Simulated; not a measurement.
Results of a calculation; reference values are marked as such.
Nb3+, configuration [Kr] 4d1 4f1 (not the ground configuration).

Level of theory: Dirac Kohn-Sham, PBE, spin-unpolarised, spherical densities, point nucleus; open shells fill j = l - 1/2 first (a radial shooting solver on a logarithmic mesh with Libxc functionals).

Energy parts (eV):
part                       energy
total                 -103883.416
kinetic                107541.708
electron-nucleus      -249456.726
Hartree                 41233.684
exchange-correlation    -3202.081

Orbitals (lengths in bohr, moments of r in powers of bohr; r(max) is where P^2 peaks):
orbital  occ.  eigenvalue (eV)   r(max)      <r>
1s1/2       2        -18838.65  0.02349  0.03609
2s1/2       2        -2668.310   0.1333   0.1577
2p1/2       2        -2451.870   0.1039   0.1346
2p3/2       4        -2356.096   0.1076   0.1391
3s1/2       2        -477.3492   0.3956   0.4428
3p1/2       2        -395.8834   0.3832   0.4384
3p3/2       4        -380.3528   0.3924   0.4489
3d3/2       4        -236.6011   0.3328   0.4305
3d5/2       6        -233.7068   0.3355   0.4340
4s1/2       2         -95.1224    1.025    1.137
4p1/2       2         -72.0480    1.093    1.237
4p3/2       4         -69.7841    1.117    1.263
4d3/2       1         -35.6098    1.353    1.630
4d5/2       0         -35.3494    1.362    1.641
4f5/2       1         -12.2078    3.263    3.715
4f7/2       0         -12.2059    3.264    3.717
5s1/2       0         -28.3602    2.502    2.722
5p1/2       0         -22.6157    2.848    3.108
5p3/2       0         -22.2281    2.901    3.159
5d3/2       0         -14.3343    3.967    4.218
5d5/2       0         -14.2854    3.983    4.232
5f5/2       0          -7.1551    7.306    6.947
5f7/2       0          -7.1538    7.307    6.948

The highest occupied level is 4f5/2 at -12.208 eV. The configuration is held as typed, so some empty levels lie below it. Summed over all electrons, <r^2> = 37.08 bohr^2, which gives a Langevin (diamagnetic) susceptibility term of -29.4 x 10^-6 cm^3/mol.

The run behind this took 0.2 s of wall time on one thread (processor not recorded).
